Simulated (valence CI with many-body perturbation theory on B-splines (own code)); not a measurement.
# A CI+MBPT run for Fm⁷⁶⁺

Calculated by relativistic CI+MBPT: six valence electrons over a frozen Dirac-Fock core [Ar], a basis of 7 s, 7 p, 8 d, 6 f, 4 g, 1 h functions for each j, with the one-electron correlation potential Σ1 (screened to all orders), the two-electron term Σ2, the three-electron term Σ3, Breit, model QED; selected single and double excitations, second order for the rest, scaled by the run's own slope (own B-spline code, finite nucleus).

Command, and the settings that its task file holds:

```sh
python run_cv.py task.json out
```

```
atom Fm  Z=100  mass_number=257  rms_radius_fm=5.8852
core [Ar]
valence 3d6
avg = 1
basis = M
breit = 1
cap = 60000
capref = 1200
cscale = 1
de = 0.0
dress = 0
eps = 2e-08
extrap = 1
h = 0.27
hh = 1
l2 = 3
lcore = 6
maxit = 60
n2 = 5
natural = 1
nlev = 35
nno = [4, 4, 5, 4, 3, 1]
nroot = 26
nsp = [3, 3, 3, 2, 1, 0]
pt2 = 1
qed = 1
rpa = 1
s1 = 1
s2 = 1
s3 = 1
screen = 1
tol = 2e-05
whole = 1
```

(1) Roughly how long does this run take on one core of Intel(R) Xeon(R) Processor @ 2.30GHz, and how much memory?

Log. The first blocks belong to the next ion, which gives the ionisation energy. Fields: 2J, parity (1 odd), roots, reference size, generating configurations, candidates as configurations/state functions, variational space P, stored matrix elements, Davidson steps; e2 is the range of second-order energies in hartree. The first line gives the box (bohr), its intervals, the orbitals and the steps of their self-consistent field. Window is the range of levels sought, series limit the energy at which the first omitted orbital would enter, core excitation an estimate of the first excitation out of the core, left out the lowest levels not solved, and shifts from estimates the range by which levels moved from their first estimate, all in cm⁻¹.

```
rmax 1.5 intervals 54 orbitals 59 references ['3d6', '3d5 4s', '3d5 4p'] scf 4 t 0.7
2J=5 par=0 roots 2 ref 81 generators 3 cand 3453/45011 P 585/5996 nnz 9.8e+06 it 4
2J=5 par=0 roots 2 ref 81 generators 4 cand 2886/39096 P 2047/26598 nnz 1.6e+08 it 5
   second order: generators 4 cand 1424/18494 e2 -0.00008 -0.00002
reference levels 654, estimated 15, window 2673634 1/cm; series limit 61145998, core excitation 3940366
2J=8 par=0 roots 3 ref 77 generators 3 cand 3874/75101 P 614/11962 nnz 3.6e+07 it 5
2J=8 par=0 roots 3 ref 77 generators 4 cand 3418/65705 P 1472/29220 nnz 2e+08 it 5
   second order: generators 5 cand 5068/187879 e2 -0.00183 -0.00100
2J=4 par=0 roots 3 ref 86 generators 3 cand 3957/64532 P 729/12000 nnz 3.6e+07 it 5
2J=4 par=0 roots 3 ref 86 generators 4 cand 3409/55103 P 1751/29414 nnz 1.9e+08 it 5
   second order: generators 5 cand 4910/156541 e2 -0.00126 -0.00067
2J=0 par=0 roots 2 ref 26 generators 3 cand 3082/13840 P 2159/10980 nnz 2.4e+07 it 4
2J=0 par=0 roots 2 ref 26 generators 3 cand 1486/5383 P 2553/13184 nnz 3.4e+07 it 4
   second order: generators 5 cand 5165/46969 e2 -0.00003 -0.00003
2J=6 par=0 roots 3 ref 88 generators 2 cand 3389/74294 P 452/11955 nnz 3.9e+07 it 5
2J=6 par=0 roots 3 ref 88 generators 2 cand 3046/64901 P 1076/28035 nnz 1.8e+08 it 7
   second order: generators 3 cand 2422/48821 e2 -0.00146 -0.00138
2J=12 par=0 roots 1 ref 31 generators 1 cand 2423/48334 P 620/11993 nnz 4e+07 it 4
2J=12 par=0 roots 1 ref 31 generators 2 cand 2737/42843 P 1474/27602 nnz 1.8e+08 it 5
   second order: generators 2 cand 1883/27234 e2 -0.00037 -0.00037
2J=2 par=0 roots 2 ref 60 generators 2 cand 3318/42273 P 773/11987 nnz 3.4e+07 it 5
2J=2 par=0 roots 2 ref 60 generators 3 cand 2703/32837 P 1975/30202 nnz 1.9e+08 it 5
   second order: generators 4 cand 4041/117475 e2 -0.00008 -0.00008
2J=10 par=0 roots 1 ref 52 generators 1 cand 2490/60630 P 486/11998 nnz 4e+07 it 4
2J=10 par=0 roots 1 ref 52 generators 1 cand 2128/51168 P 1153/27460 nnz 1.8e+08 it 5
   second order: generators 2 cand 2302/40790 e2 -0.00093 -0.00093
left out: unestimated 4593920, estimated none, shifts from estimates -1012 to 428
operators 1.0
```

The Davidson iterations converged.

The last digits are not significant, and no measured levels were compared; by estimate large intervals hold to a few tenths of a per cent, small ones and those within an open d or f shell to about a per cent. Among the levels kept, up to 410 cm⁻¹ of a level comes from second order outside the variational space, and about a tenth of that is noise between levels of different J, which matters for small intervals. Only levels of the ground parity were solved; by the run's estimate the other parity begins above the list, which can be wrong where configurations are misplaced.

| Property | Result |
| --- | --- |
| Valence energy | -2352.609 hartree |
| Ionisation energy | 9967.9 eV (NIST: 9970 ± 110 eV (theoretical)) |
| Reference configurations for the orbitals | 3d6, 3d5 4s, 3d5 4p |
| Radial orbitals | 59 |
| Box radius | 1.488 bohr |
| Largest variational space | 30202 |
| Lowest levels | (3d3/2^4 3d5/2^2) J=4 0, (3d3/2^4 3d5/2^2) J=2 106160, (3d3/2^4 3d5/2^2) J=0 358190, (3d3/2^3 3d5/2^3) J=4 [a] 2269700, (3d3/2^3 3d5/2^3) J=3 [a] 2275100, (3d3/2^3 3d5/2^3) J=1 [a] 2340200, (3d3/2^3 3d5/2^3) J=6 2340300, (3d3/2^3 3d5/2^3) J=5 2351100, (3d3/2^3 3d5/2^3) J=2 [a] 2454600, (3d3/2^3 3d5/2^3) J=3 [b] 2469700, (3d3/2^3 3d5/2^3) J=0 2568500, (3d3/2^3 3d5/2^3) J=4 [b] 2640500, (3d3/2^3 3d5/2^3) J=3 [c] 2665600, (3d3/2^3 3d5/2^3) J=1 [b] 2667300 cm⁻¹ |

Levels are named by their leading jj configuration (3d3/2^4 stands for four electrons in 3d with j = 3/2), which in mixed levels can hold well under half, so a name can repeat and another be missing. Letters in brackets count levels of one name in rising energy.

Results:

(1) 2.2 min on 1 thread of Intel(R) Xeon(R) Processor @ 2.30GHz, on a shared host, peak memory 1.5 GiB.
